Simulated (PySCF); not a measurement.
Geometry:
```json
{"atom": "Al1", "x (Å)": "0.601", "y (Å)": "1.165", "z (Å)": "1.007"}
{"atom": "C2", "x (Å)": "0.403", "y (Å)": "1.324", "z (Å)": "2.948"}
{"atom": "C3", "x (Å)": "1.561", "y (Å)": "2.396", "z (Å)": "-0.175"}
{"atom": "Se4", "x (Å)": "-1.688", "y (Å)": "0.879", "z (Å)": "-0.021"}
{"atom": "Al5", "x (Å)": "-0.588", "y (Å)": "-1.152", "z (Å)": "-1.042"}
{"atom": "C6", "x (Å)": "-1.666", "y (Å)": "-2.732", "z (Å)": "-0.624"}
{"atom": "C7", "x (Å)": "0.030", "y (Å)": "-0.586", "z (Å)": "-2.811"}
{"atom": "Se8", "x (Å)": "1.461", "y (Å)": "-1.141", "z (Å)": "0.438"}
{"atom": "H9", "x (Å)": "-0.118", "y (Å)": "2.260", "z (Å)": "3.211"}
{"atom": "H10", "x (Å)": "-0.169", "y (Å)": "0.493", "z (Å)": "3.391"}
{"atom": "H11", "x (Å)": "1.388", "y (Å)": "1.348", "z (Å)": "3.444"}
{"atom": "H12", "x (Å)": "1.104", "y (Å)": "3.400", "z (Å)": "-0.144"}
{"atom": "H13", "x (Å)": "1.568", "y (Å)": "2.072", "z (Å)": "-1.228"}
{"atom": "H14", "x (Å)": "2.612", "y (Å)": "2.505", "z (Å)": "0.142"}
{"atom": "H15", "x (Å)": "-2.239", "y (Å)": "0.142", "z (Å)": "1.127"}
{"atom": "H16", "x (Å)": "-2.630", "y (Å)": "-2.701", "z (Å)": "-1.159"}
{"atom": "H17", "x (Å)": "-1.149", "y (Å)": "-3.655", "z (Å)": "-0.936"}
{"atom": "H18", "x (Å)": "-1.888", "y (Å)": "-2.826", "z (Å)": "0.451"}
{"atom": "H19", "x (Å)": "0.641", "y (Å)": "-1.375", "z (Å)": "-3.281"}
{"atom": "H20", "x (Å)": "0.643", "y (Å)": "0.330", "z (Å)": "-2.784"}
{"atom": "H21", "x (Å)": "-0.825", "y (Å)": "-0.391", "z (Å)": "-3.480"}
{"atom": "H22", "x (Å)": "0.784", "y (Å)": "-1.797", "z (Å)": "1.569"}
```

Geometry: PBE0-D3(BJ)/def2-SVP; GIAO shifts from PySCF 2.14, gas phase, non-relativistic, averaged over equivalent atoms.

At PBE/pcSseg-1 (pcSseg-2 on Al) (306 basis functions):
```
                                         atoms  δ (ppm)
                                       Al1/Al5    190.6
                                   C2/C3/C6/C7     -5.0
                                       Se4/Se8   -372.8
                                       H15/H22     0.73
H9/H10/H11/H12/H13/H14/H16/H17/H18/H19/H20/H21    -0.26
```

References, each an isolated molecule treated in the same way: ²⁷Al (σref 560.82) vs [Al(H2O)6]3+; ¹³C (σref 180.03) and ¹H (σref 31.20) against TMS; ⁷⁷Se (σref 1669.66) against Me2Se.

Question: What do these become at B3LYP/pcSseg-1 (pcSseg-2 on Al)?

Answer: 
```csv
atoms,δ at B3LYP/pcSseg-1 (pcSseg-2 on Al),change
Al1/Al5,196.8,+6.2
C2/C3/C6/C7,-5.5,-0.5
Se4/Se8,-380.3,-7.5
H15/H22,0.53,-0.20
H9/H10/H11/H12/H13/H14/H16/H17/H18/H19/H20/H21,-0.30,-0.04
```

Shifts are taken against calculated references (same method and geometry level): ²⁷Al (σ = 571.15 ppm) against [Al(H2O)6]3+; TMS for ¹³C (σ = 179.24 ppm) and ¹H (σ = 31.38 ppm); ⁷⁷Se (σ = 1680.17 ppm) vs Me2Se.

The largest change is at Se4/Se8 (selenium bonded to 2 Al, H). Cost: 306 basis functions.

Relativistic effects, spin–orbit coupling among them, are left out; they matter for Se and for the light atoms bonded to it.

Wall time of the runs with 22 atoms in the input: B3LYP/pcSseg-1 Al:pcSseg-2 NMR shielding, 28 s; PBE/pcSseg-1 Al:pcSseg-2 NMR shielding, 35 s. They ran on 2 threads of AMD EPYC 9R45. This isn't a like-for-like benchmark. The hosts were shared, so the times are rough.
